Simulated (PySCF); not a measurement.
MZn for M along the sixth-period p block

PBE0 with double-zeta basis sets in PySCF, for the lowest determinant that a PBE0 search found; no spin–orbit coupling. De refers to high-spin ground-configuration atoms. A positive dipole means M(−)Zn(+).

```csv
M,basis,state (unpaired electrons),Re (Å),ωe (cm⁻¹),De (eV),μ (D)
Tl,def2-SVP,doublet (π ↑),2.886,97.4,0.35,1.21
Pb,def2-SVP,triplet (π ↑↑),2.707,139,0.70,2.44
Bi,def2-SVP,"quartet (σ ↑, π ↑↑)",2.895,104,0.32,0.70
At,def2-SVP,doublet (σ ↑),2.611,191,1.39,2.86
```

The shortest bond is that of ZnAt (2.611 Å), the longest that of ZnBi (2.895 Å).

The state changes along the series, so neighbouring rows are not always alike in their bonding.

Weak bonds: TlZn, ZnBi. Basis-set superposition, not corrected here, can be much of De in a small basis, most of all at correlated wavefunction levels. Functionals without a dispersion term scatter widely for such bonds, and LDA overbinds them. Spin–orbit coupling is left out, which matters for elements this heavy, above all for dissociation energies. States were picked by a PBE0 search and need not be the measured ground states.
